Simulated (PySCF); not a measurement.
The vertical singlet excitations below were computed for one of the candidates. Method used: TDDFT CAM-B3LYP/def2-SVPD, vertical, gas phase, core orbitals frozen in the response in PySCF. Geometries: GFN2-xTB, one conformer each.

| state | E (eV) | λ (nm) | f |
| --- | --- | --- | --- |
| S1 | 5.24 | 236.5 | 0.0000 |
| S2 | 5.24 | 236.4 | 0.0000 |
| S3 | 6.69 | 185.2 | 0.0001 |
| S4 | 6.69 | 185.2 | 0.0001 |
| S5 | 7.13 | 173.9 | 0.046 |
| S6 | 7.13 | 173.8 | 0.0010 |
| S7 | 7.42 | 167.1 | 0.0014 |
| S8 | 7.44 | 166.7 | 0.016 |

Problem. Which structure fits?
A. `O=C(Cl)CCC(=O)Cl`
B. `O=C(Cl)/C(=C/Cl)OC`
C. `[C@@H]12[C@H]([C@@H]1[C@H]2C#C)Cl`
D. `ClC=C1C=CC=C1`

Solution. A. Its S1 lies at 5.24 eV; the nearest of the others has S1 at 4.65 eV. S1 is HOMO→LUMO (46%), HOMO-1→LUMO+1 (40%). Löwdin shares by element: HOMO oxygen 54%, chlorine 28% (atoms not listed hold the other 18%); LUMO (one of a set within 0.03 eV) carbon 38% or more, oxygen 33% (atoms not listed hold the other 29%). At the same level the other candidates give, for their lowest levels:
- `ClC=C1C=CC=C1`: 3.42 eV (f 0.009); 4.96 eV (f 0.495); 6.05 eV (f 0.000); 6.59 eV (f 0.001); 6.61 eV (f 0.000); T1 2.28 eV; HOMO -7.85, LUMO -1.16 eV
- `C#C[C@@H]1[C@H]2[C@H](Cl)[C@@H]12`: 6.46 eV (f 0.000); 6.71 eV (f 0.051); 6.76 eV (f 0.000); 7.29 eV (f 0.005); 7.57 eV (f 0.036); T1 5.33 eV; HOMO -9.00, LUMO 1.42 eV
- `CO/C(=C\Cl)C(=O)Cl`: 4.65 eV (f 0.000); 4.80 eV (f 0.203); 5.90 eV (f 0.000); 6.23 eV (f 0.000); 6.55 eV (f 0.047); T1 3.07 eV; HOMO -8.71, LUMO -1.17 eV

Conformer computed: `[O:1]=[C:2]([Cl:3])[CH2:4][CH2:5][C:6](=[O:7])[Cl:8]`: O1–C2–C4–C5 -8°, C2–C4–C5–C6 -70°, C4–C5–C6–O7 -8°.
Triplets come from the Tamm–Dancoff approximation.

Timing: 4 timed runs behind this (TDDFT CAM-B3LYP/def2-SVPD; inputs of 12 atoms) took 35 to 79 s of wall time each, on one thread of Arm Neoverse V1 or Intel Xeon at 2.5 GHz (where recorded). Some hosts were shared, so the times are rough.
